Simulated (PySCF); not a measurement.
Ga(Cp) (C5H5Ga), SMILES [Ga+].c1cc[cH-]c1 (of its parts, which are bonded in the computed structure), neutral, multiplicity 1. Atoms are numbered in the order given.

```xyz
11

Ga     0.0000     0.0000    -1.1223
C     -0.7113     0.9791     0.9931
C      0.7113     0.9791     0.9931
C      1.1510    -0.3740     0.9931
C      0.0000    -1.2102     0.9931
C     -1.1510    -0.3740     0.9931
H     -1.3516     1.8604     0.9993
H      1.3516     1.8604     0.9993
H      2.1870    -0.7106     0.9993
H      0.0000    -2.2995     0.9993
H     -2.1870    -0.7106     0.9993
```
Charge 0, spin multiplicity 1.

Geometry optimised at TPSSh-D3(BJ)/def2-SVP. The isomer is the one that the SMILES or the coordinates give; other isomers of the formula were not compared.

The numbers are results of TPSSh-D3(BJ)/def2-SVP run with PySCF 2.14.0, not measurements.

Frequencies are harmonic and unscaled.

Modes within 1.5 cm⁻¹ of each other (mostly degenerate sets) share a row, with their intensities summed.

Computed harmonic wavenumbers and intensities:
```json
[
 {"mode": "1–2", "ν (cm⁻¹)": "217", "IR (km/mol)": "9.2", "moving atoms (share of kinetic energy)": "C 70 %, H 17 %, Ga 13 %"},
 {"mode": "3", "ν (cm⁻¹)": "247", "IR (km/mol)": "41.2", "moving atoms (share of kinetic energy)": "Ga 48 %, C 45 %"},
 {"mode": "4–5", "ν (cm⁻¹)": "583", "IR (km/mol)": "0.0", "moving atoms (share of kinetic energy)": "C 86 %, H 14 %"},
 {"mode": "6–7", "ν (cm⁻¹)": "805", "IR (km/mol)": "5.6", "moving atoms (share of kinetic energy)": "H 78 %, C 22 %"},
 {"mode": "8", "ν (cm⁻¹)": "811", "IR (km/mol)": "179.3", "moving atoms (share of kinetic energy)": "H 89 %, C 11 %"},
 {"mode": "9–10", "ν (cm⁻¹)": "837", "IR (km/mol)": "0.0", "moving atoms (share of kinetic energy)": "C 85 %, H 15 %"},
 {"mode": "11–12", "ν (cm⁻¹)": "904", "IR (km/mol)": "0.0", "moving atoms (share of kinetic energy)": "H 86 %, C 14 %"},
 {"mode": "13–14", "ν (cm⁻¹)": "1028", "IR (km/mol)": "24.7", "moving atoms (share of kinetic energy)": "H 69 %, C 31 %"},
 {"mode": "15–16", "ν (cm⁻¹)": "1076", "IR (km/mol)": "0.0", "moving atoms (share of kinetic energy)": "H 83 %, C 17 %"},
 {"mode": "17", "ν (cm⁻¹)": "1144", "IR (km/mol)": "5.0", "moving atoms (share of kinetic energy)": "C 90 %, H 10 %"},
 {"mode": "18", "ν (cm⁻¹)": "1282", "IR (km/mol)": "0.0", "moving atoms (share of kinetic energy)": "H 77 %, C 23 %"},
 {"mode": "19–20", "ν (cm⁻¹)": "1411", "IR (km/mol)": "0.0", "moving atoms (share of kinetic energy)": "C 90 %, H 10 %"},
 {"mode": "21–22", "ν (cm⁻¹)": "1475", "IR (km/mol)": "13.8", "moving atoms (share of kinetic energy)": "C 68 %, H 32 %"},
 {"mode": "23–24", "ν (cm⁻¹)": "3225", "IR (km/mol)": "0.0", "moving atoms (share of kinetic energy)": "H 92 %, C 8 %"},
 {"mode": "25–26", "ν (cm⁻¹)": "3241", "IR (km/mol)": "5.5", "moving atoms (share of kinetic energy)": "H 91 %, C 9 %"},
 {"mode": "27", "ν (cm⁻¹)": "3252", "IR (km/mol)": "4.2", "moving atoms (share of kinetic energy)": "H 90 %, C 10 %"}
]
```
